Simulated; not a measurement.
Ti(NCO)4 (TiC4N4O4), relaxed as a singlet with RKS PBE-D4/def2-SVP, starting from the GFN2-xTB geometry. Force threshold 0.03 eV/Å.

Start:

| atom | x (Å) | y (Å) | z (Å) |
| --- | --- | --- | --- |
| Ti1 | 0.0043 | -0.0034 | 0.0060 |
| N2 | -1.7694 | 0.0693 | -0.5652 |
| C3 | -2.9058 | 0.1282 | -0.9293 |
| O4 | -4.0072 | 0.1842 | -1.2820 |
| N5 | 0.9039 | 1.5251 | -0.5707 |
| C6 | 1.4717 | 2.5070 | -0.9467 |
| O7 | 2.0226 | 3.4582 | -1.3104 |
| N8 | 0.8266 | -1.5161 | -0.7107 |
| C9 | 1.3566 | -2.4746 | -1.1880 |
| O10 | 1.8700 | -3.4047 | -1.6485 |
| N11 | 0.0547 | -0.0900 | 1.8682 |
| C12 | 0.0753 | -0.1589 | 3.0607 |
| O13 | 0.0965 | -0.2241 | 4.2165 |

```json
{"step": "1", "energy (eV)": "-41375.6997", "largest force component (eV/Å)": "2.582", "SCF passes": "37"}
{"step": "2", "energy (eV)": "-41375.9558", "largest force component (eV/Å)": "0.128", "SCF passes": "22"}
{"step": "3", "energy (eV)": "-41375.9570", "largest force component (eV/Å)": "0.007", "SCF passes": "23"}
```

Force components are those of the run's own axes.

End:

```xyz
13

Ti    0.004   -0.003    0.006
N    -1.779    0.070   -0.568
C    -2.942    0.129   -0.941
O    -4.063    0.185   -1.300
N     0.909    1.533   -0.574
C     1.490    2.538   -0.958
O     2.052    3.506   -1.327
N     0.831   -1.523   -0.715
C     1.373   -2.505   -1.202
O     1.895   -3.452   -1.671
N     0.055   -0.090    1.877
C     0.077   -0.161    3.098
O     0.099   -0.227    4.275
```

By distances, no bond broke or formed. The bond that changes most is N11–C12, from 1.19 to 1.22 Å (atoms count from 1).

No frequencies were taken in this run, so the end may be a saddle point.

It took 7 s on 2 threads of AMD EPYC 7R13 on a shared host and a share (18 GiB) of an NVIDIA H100 80GB HBM3, peak host memory 0.88 GiB.
